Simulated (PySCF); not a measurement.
**Substituent effects on chemical shifts**

Parent skeleton `[CH2:1]=[CH:2][S:3][SiH2:4][S:5][CH3:6]`; one hydrogen on atom 6 is replaced by X. Hydrogens on one atom are averaged.

Computed data (PySCF): NMR shieldings at PBE0/pcSseg-1/GIAO, coordinates at the GFN2-xTB level. One computed conformer, one averaged value for each set of equivalent atoms, no solvent, no relativistic terms.

Chemical shifts δ = σref − σ; TMS for 13C (186.93 ppm), 29Si (349.16 ppm), 1H (31.72 ppm); 33S (503.73 ppm) vs CS2, all at this level.

Parent (X = H): C1 122.5, C2 134.9, S3 -102.9, Si4 -6.9, S5 -221.9, C6 13.1, H(C1) 5.72, H(C2) 5.94, H(Si4) 5.38 ppm. Effects are Δδ = δ(X) − δ(H), positive for deshielding.

**Question.** Order these by the shift of C6, most shielded first.
A. X = CF3
B. X = propynyl
C. X = CN
D. X = CH3

**Answer.** C (+2.1 ppm), B (+8.0 ppm), D (+15.6 ppm), A (+21.3 ppm).

Time and hardware: 6 timed runs behind this (PBE0/pcSseg-1 NMR shielding; inputs of 14 to 19 atoms) took 23 s to 2.4 min of wall time each (median 55 s), on one thread of various Arm Neoverse and Intel Xeon processors. The hosts were shared, so the times are rough.
